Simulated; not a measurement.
Pa III, configuration [Rn] 5f2 6d0.5 7d0.5 (fractional occupations, a model configuration). All-electron calculation, Dirac Kohn-Sham, exchange-only PBE, spin-unpolarised, spherical densities, point nucleus; open shells are shared between the two j in proportion to 2j + 1. Program: a radial shooting solver on a logarithmic mesh with Libxc functionals.

X-ray form factor f0, the Fourier transform of the density (f0(0) = 89):

| sin(theta)/lambda (1/angstrom) | f0 (electrons) |
|---|---|
| 0.05 | 87.638 |
| 0.1 | 84.603 |
| 0.15 | 80.674 |
| 0.2 | 76.269 |
| 0.25 | 71.885 |
| 0.3 | 67.800 |
| 0.4 | 60.727 |
| 0.5 | 54.825 |
| 0.6 | 49.718 |
| 0.8 | 41.327 |
| 1 | 34.934 |
| 1.25 | 28.773 |
| 1.5 | 23.911 |
| 2 | 17.445 |

Time and hardware: the run behind this took 0.24 s of wall time on one thread (processor not recorded).
